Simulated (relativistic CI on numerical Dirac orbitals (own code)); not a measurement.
## Ds38+: sensitivity of the levels to the model

Base calculation: Dirac-Coulomb-Breit CI, separate exchange-only KLI orbitals for each configuration, model QED (radiative potential, 1s self-energy scaled to tabulated hydrogen-like ionisation energies), unscaled Slater integrals.

Configurations in the expansion (outside the closed core [Kr] 4d10 4f14): 5s2 5p6 5d4, 5s2 5p6 5d3 5f, 5s2 5p5 5d5, 5s2 5p6 5d3 5g, 5s2 5p6 5d3 6s, 5s2 5p5 5d4 5f, 5s 5p6 5d5, 5s2 5p6 5d2 5f 6s, 5s2 5p6 5d3 6p, 5s2 5p5 5d4 5g, 5s 5p6 5d4 5f, 5s2 5p6 5d2 5f 5g, 5s2 5p6 5d2 6s 6p, 5s2 5p6 5d3 6d, 5s2 5p6 5d3 7s, 5s2 5p6 5d2 6s2, 5s2 5p6 5d 5f 6s2, 5s2 5p6 5d 5g 6s2, 5s2 5p5 5d2 5f 6s2, 5p6 5d6, 5p5 5d7, 5p5 5d6 5f. Double excitations out of closed p, d and f shells are left out; levels of such configurations are missing from the list, as are those of other unlisted configurations, and high levels can miss mixing partners. These lack a partner that the ground configuration has and come out too high: 5s2 5p5 5d4 5g.

Variants: (1) only the first configuration. Shifts of the energy above 5s2 5p6 5d4 3P_0, in cm⁻¹, for the lowest level and the first level of each name with at least 55 % of one term (blank where a level changes its place among those of its configuration and J or its character, or is not in the variant):

```csv
Level,Base,Δ(1)
5s2 5p6 5d4 3P_0,0,0
5s2 5p6 5d4 5D_0,545312,+1053
5s2 5p6 5d4 3H_5,567694,+5508
5s2 5p6 5d4 1I_6,577019,+6591
5s2 5p6 5d4 3G_5,860727,+5168
5s2 5p6 5d4 3H_6,862620,+6112
5s2 5p6 5d4 3P_1,927688,+1520
5s2 5p6 5d4 1G_4,931705,+1807
```

At this charge energies of transitions that change n are usually good to better than 1 %, and those within a shell (Δn = 0) to a few per cent. Terms inside the open d or f shell come out 10 to 20 % too wide with unscaled integrals.

Ionisation energy from the two ground configurations alone: base 1369.5 eV. The NIST ASD value (theoretical) is 1369 eV.

LS names give the leading component of a level, which can be under half, so a name can repeat, a term be missing and a line seem to break the LS rules.

Cost: of two timed runs behind this, the shorter needed 0.07 s of wall time and the longer 11 s, on one thread of Intel Xeon 6975P-C (Granite Rapids). The hosts were shared, so the times are rough.
